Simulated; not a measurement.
C4H12N2OW can be A, `C[N]=[W]([CH3])(=[N]C)[O]C`, or B, `C[N]=[W]([CH3])(=[O])[N](C)C`.

Isolated molecules relaxed with PBE0-D4/def2-TZVP; ΔE leaves out vibrations. CCSD(T)/CBS is the MP2 limit (def2-TZVPP, def2-QZVPP) plus CCSD(T) − MP2 in def2-TZVPP, frozen cores. DFT in def2-TZVPP. def2 core potentials past Kr. For W outer-core shells are correlated without core-valence functions, which leaves a few kJ/mol of doubt a bond. Each species was taken in one conformer, which may not be the lowest.

Which is lower in electronic energy at CCSD(T)/CBS, and by how much? (Best estimate.)

Computed: B, by 16.0 kcal/mol.

Give E(B) − E(A) in kcal/mol with PBE0-D4, MP2/def2-TZVPP, B2PLYP, r2SCAN-D4, PBE-D4, CCSD/def2-TZVPP, HF/def2-TZVPP. (Best estimate.)

Computed: PBE0-D4 -15.4, MP2/def2-TZVPP -16.7, B2PLYP -15.2, r2SCAN-D4 -16.5, PBE-D4 -16.6, CCSD/def2-TZVPP -14.7, HF/def2-TZVPP -9.5. None reverses the order clearly.

Largest T1 diagnostic: 0.019.

Leaving LDA and LC-ωPBE aside and taking each functional with its dispersion term where it has one, the values, not all of them listed here, spread over 4.4 kcal/mol, from revPBE-D4 to BHLYP-D4. LDA lies −0.9 kcal/mol from PBE without D4. From PBE to PBE0 (25 % exact exchange), in def2-TZVPP and without D4, E(B) − E(A) moves by +1.1 kcal/mol.

Wall times of runs on species here (20 atoms): LC-wPBE/def2-TZVPP single point (2 runs), 7 to 8 s each; PBE0-D4/def2-TZVP relaxation (2 runs), 35 s to 2.4 min each. They ran on one NVIDIA H100 GPU, with 4 to 5 threads of AMD EPYC 7R13. The hosts and some GPUs were shared, so the times are rough. The program was a development build.
